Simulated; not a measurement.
Reactions of C₂H₃Cl₃ (`ClCC(Cl)Cl`).

Program: an electronic-structure code. Geometries: PBE0-D4/def2-TZVP. ΔE: electronic, gas phase. CCSD(T)/CBS adds triple-zeta CCSD(T) − MP2 to the extrapolated MP2 energy (def2 sets, frozen cores). This one scheme is used for every species. Scalar relativity is left out up to krypton. One conformer a species, not always the lowest.

(1) Order these by ΔE at CCSD(T)/CBS, lowest first. (An estimate is asked.)
A. `ClCC(Cl)Cl` + `C[SiH3]` → `C[SiH2]C(Cl)Cl` + `CCl`
B. `ClCC(Cl)Cl` + `[ZnH2]` → `Cl[CH2][ZnH]` + `ClCCl`
C. `ClCC(Cl)Cl` + SiH₄ → `[SiH3]CC(Cl)Cl` + HCl
D. `ClCC(Cl)Cl` + `C#CC` → `C#CCCCl` + `ClCCl`

Largest T1 diagnostic: 0.016, for `[ZnH2]`.

Answers

(1) C (-0.63 eV), A (-0.27 eV), B (-0.13 eV), D (+0.09 eV).

Wall times of runs on species here: PBE0-D4/def2-TZVP vibrational analysis (9 runs), 1.5 s to 2.1 min each. They ran on 2 to 4 threads of various Arm Neoverse processors (where recorded). Some shared hosts; development build.
